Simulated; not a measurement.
Results of a calculation; reference values are marked as such.
All-electron atom: Pu II in [Rn] 5f6 7s1 (the NIST ground configuration).

Code: a radial shooting solver on a logarithmic mesh with Libxc functionals. Model: scalar-relativistic Kohn-Sham, exchange-only B88, spin-polarised, spherical densities, point nucleus; open shells are filled with parallel spins first (spin-orbit coupling, left out, can overturn this in heavy ions).

Energy parts (eV):
| part | energy |
|---|---|
| total | -804564.70 |
| kinetic | 956924.31 |
| electron-nucleus | -2046265.14 |
| Hartree | 298029.74 |
| exchange | -13253.61 |

Orbitals (lengths in bohr, moments of r in powers of bohr):
[
 {"orbital": "1s up", "occ.": "1", "eigenvalue (eV)": "-122425.1", "<r^2>": "0.0002455", "<r^4>": "1.736e-07"},
 {"orbital": "1s down", "occ.": "1", "eigenvalue (eV)": "-122425.0", "<r^2>": "0.0002455", "<r^4>": "1.736e-07"},
 {"orbital": "2s up", "occ.": "1", "eigenvalue (eV)": "-23081.76", "<r^2>": "0.003659", "<r^4>": "0.00002355"},
 {"orbital": "2s down", "occ.": "1", "eigenvalue (eV)": "-23081.75", "<r^2>": "0.003659", "<r^4>": "0.00002355"},
 {"orbital": "2p up", "occ.": "3", "eigenvalue (eV)": "-19010.88", "<r^2>": "0.003316", "<r^4>": "0.00002199"},
 {"orbital": "2p down", "occ.": "3", "eigenvalue (eV)": "-19010.87", "<r^2>": "0.003316", "<r^4>": "0.00002199"},
 {"orbital": "3s up", "occ.": "1", "eigenvalue (eV)": "-5870.149", "<r^2>": "0.02345", "<r^4>": "0.0008300"},
 {"orbital": "3s down", "occ.": "1", "eigenvalue (eV)": "-5869.576", "<r^2>": "0.02345", "<r^4>": "0.0008299"},
 {"orbital": "3p up", "occ.": "3", "eigenvalue (eV)": "-4746.967", "<r^2>": "0.02540", "<r^4>": "0.001009"},
 {"orbital": "3p down", "occ.": "3", "eigenvalue (eV)": "-4746.368", "<r^2>": "0.02540", "<r^4>": "0.001009"},
 {"orbital": "3d up", "occ.": "5", "eigenvalue (eV)": "-3809.280", "<r^2>": "0.02119", "<r^4>": "0.0007812"},
 {"orbital": "3d down", "occ.": "5", "eigenvalue (eV)": "-3808.813", "<r^2>": "0.02118", "<r^4>": "0.0007810"},
 {"orbital": "4s up", "occ.": "1", "eigenvalue (eV)": "-1516.499", "<r^2>": "0.1078", "<r^4>": "0.01659"},
 {"orbital": "4s down", "occ.": "1", "eigenvalue (eV)": "-1516.114", "<r^2>": "0.1078", "<r^4>": "0.01659"},
 {"orbital": "4p up", "occ.": "3", "eigenvalue (eV)": "-1150.205", "<r^2>": "0.1267", "<r^4>": "0.02335"},
 {"orbital": "4p down", "occ.": "3", "eigenvalue (eV)": "-1149.882", "<r^2>": "0.1267", "<r^4>": "0.02334"},
 {"orbital": "4d up", "occ.": "5", "eigenvalue (eV)": "-794.2393", "<r^2>": "0.1379", "<r^4>": "0.02917"},
 {"orbital": "4d down", "occ.": "5", "eigenvalue (eV)": "-793.8818", "<r^2>": "0.1378", "<r^4>": "0.02913"},
 {"orbital": "4f up", "occ.": "7", "eigenvalue (eV)": "-421.0160", "<r^2>": "0.1355", "<r^4>": "0.03248"},
 {"orbital": "4f down", "occ.": "7", "eigenvalue (eV)": "-420.4498", "<r^2>": "0.1353", "<r^4>": "0.03236"},
 {"orbital": "5s up", "occ.": "1", "eigenvalue (eV)": "-342.7261", "<r^2>": "0.4572", "<r^4>": "0.2926"},
 {"orbital": "5s down", "occ.": "1", "eigenvalue (eV)": "-340.7293", "<r^2>": "0.4548", "<r^4>": "0.2894"},
 {"orbital": "5p up", "occ.": "3", "eigenvalue (eV)": "-228.6179", "<r^2>": "0.5851", "<r^4>": "0.4884"},
 {"orbital": "5p down", "occ.": "3", "eigenvalue (eV)": "-225.9446", "<r^2>": "0.5811", "<r^4>": "0.4818"},
 {"orbital": "5d up", "occ.": "5", "eigenvalue (eV)": "-111.9313", "<r^2>": "0.8115", "<r^4>": "0.9958"},
 {"orbital": "5d down", "occ.": "5", "eigenvalue (eV)": "-108.5618", "<r^2>": "0.8052", "<r^4>": "0.9829"},
 {"orbital": "6s up", "occ.": "1", "eigenvalue (eV)": "-55.4146", "<r^2>": "2.232", "<r^4>": "7.190"},
 {"orbital": "6s down", "occ.": "1", "eigenvalue (eV)": "-51.7182", "<r^2>": "2.270", "<r^4>": "7.466"},
 {"orbital": "6p up", "occ.": "3", "eigenvalue (eV)": "-28.5699", "<r^2>": "3.535", "<r^4>": "18.99"},
 {"orbital": "6p down", "occ.": "3", "eigenvalue (eV)": "-25.5583", "<r^2>": "3.637", "<r^4>": "20.19"},
 {"orbital": "7s up", "occ.": "1", "eigenvalue (eV)": "-9.0214", "<r^2>": "15.87", "<r^4>": "373.3"},
 {"orbital": "5f up", "occ.": "6", "eigenvalue (eV)": "-8.2310", "<r^2>": "2.519", "<r^4>": "16.39"},
 {"orbital": "6d up", "occ.": "0", "eigenvalue (eV)": "-6.7750", "<r^2>": "11.40", "<r^4>": "235.2"},
 {"orbital": "7p up", "occ.": "0", "eigenvalue (eV)": "-5.1306", "<r^2>": "29.30", "<r^4>": "1285"},
 {"orbital": "5f down", "occ.": "0", "eigenvalue (eV)": "-4.6630", "<r^2>": "2.912", "<r^4>": "26.46"}
]

The highest occupied level is 5f up at -8.231 eV. For comparison, the ionisation energy in NIST's Atomic Spectra Database is 11.5 eV (semi-empirical). In exact Kohn-Sham theory the highest level is minus the ionisation energy, but local and semilocal functionals leave it too shallow, through self-interaction and a potential that decays too fast; potentials with the right tail come closer. The density falls to 0.001 e/bohr^3 at r = 4.58 bohr. Spin moment in Bohr magnetons: 7. Summed over all electrons, <r^2> = 74.18 bohr^2, which gives a Langevin (diamagnetic) susceptibility term of -58.8 x 10^-6 cm^3/mol.

The run behind this took 0.43 s of wall time on one thread (processor not recorded).
